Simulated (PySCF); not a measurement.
Predicted microwave data (PySCF 2.14.0, PBE0-D3(BJ)/def2-SVP geometry optimisation, gas phase) for one isomer of C7H11OP:

- Rotational constants: A = 1444, B = 1018, C = 649.1 MHz
- Dipole components: |μa| = 3.08 D, |μb| = 0.54 D, |μc| = 0.37 D
- Inertial defect: -67.73 u·Å²
- κ: -0.07

Question: Which structure is it? (One computed conformer of each.)
A. `[CH3:1][C:2]#[C:3][P:4]([CH2:5][CH3:6])[C:7]([CH3:8])=[O:9]` with C3–P4–C5–C6 -74°, C3–P4–C7–C8 46°
B. `[CH2:1]=[CH:2][P:3]1[CH2:4][CH:5]=[C:6]([O:7][CH3:8])[CH2:9]1` with C1–C2–P3–C4 -133°, C5–C6–O7–C8 0°, C2–P3–C4–C5 -82°, P3–C4–C5–C6 -12°, C5–C6–C9–P3 12°, C2–P3–C9–C6 82°
C. `[CH3:1][C:2](=[O:3])[CH2:4][P:5]1[CH2:6][CH:7]=[CH:8][CH2:9]1` with C1–C2–C4–P5 -88°, C2–C4–P5–C6 -169°, C4–P5–C6–C7 84°, P5–C6–C7–C8 10°, C7–C8–C9–P5 -10°, C4–P5–C9–C8 -85°
D. `CC(C)(C)c1cpco1`
E. `[CH3:1][O:2][c:3]1[cH:4][c:5]([CH3:6])[pH:7][c:8]1[CH3:9]` with C1–O2–C3–C4 3°

Answer: A. It is CC#CP(CC)C(C)=O, an asymmetric top, point group C1. The candidates at the same level (rigid rotor, commonest isotopes):

```
          SMILES  A (MHz)  B (MHz)  C (MHz)  μa (D)  μb (D)  μc (D)  Δ (u·Å²)  point group                        rotor
COc1cc(C)[pH]c1C     1875     1169    734.1    0.32    1.99    0.53    -13.66           C1               asymmetric top
 CC#CP(CC)C(C)=O     1444     1018    649.1    3.08    0.54    0.37    -67.73           C1               asymmetric top
 C=CP1CC=C(OC)C1     2844    797.5    757.3    1.49    0.14    1.35   -144.04           C1  near-prolate asymmetric top
 CC(C)(C)c1cpco1     2861    929.6    829.4    1.84    0.22    0.00   -110.98            –  near-prolate asymmetric top
 CC(=O)CP1CC=CC1     2803    906.8    800.2    1.03    1.96    0.85   -106.10           C1               asymmetric top
```

`CC(C)(C)c1cpco1` has A 98 % too high; `CC(=O)CP1CC=CC1` has A 94 % too high; `C=CP1CC=C(OC)C1` has A 97 % too high; `COc1cc(C)[pH]c1C` has A 30 % too high. No structure here is proved a minimum.

Run times: 5 timed runs behind this (PBE0-D3(BJ)/def2-SVP geometry optimisation; inputs of 20 atoms) took 98 s to 4 min of wall time each (median 2.2 min), on one thread of various Arm Neoverse and Intel Xeon processors. The hosts were shared with other jobs.
